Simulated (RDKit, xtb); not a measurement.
Molecule: tribromo(fluoro)silane, sum formula SiBr3F, net charge 0, singlet state. SMILES: F[Si](Br)(Br)Br

Atoms: Si1, F2, Br3, Br4, Br5. Bonds: Si1-F2, Si1-Br3, Si1-Br4, Si1-Br5.

Optimised bond lengths (Å) and angles (degrees) at several levels: GFN-FF with xtb; MMFF94 with RDKit; UFF with RDKit; GFN1-xTB with xtb; GFN2-xTB with xtb.

```csv
coordinate,GFN-FF,MMFF94,UFF,GFN1-xTB,GFN2-xTB
Si1-F2,1.600,1.602,1.686,1.587,1.590
Si1-Br3,2.229,2.210,2.255,2.242,2.187
F2-Si1-Br3,106.2,109.4,109.5,107.1,107.0
Br3-Si1-Br4,112.6,109.5,109.5,111.8,111.9
```
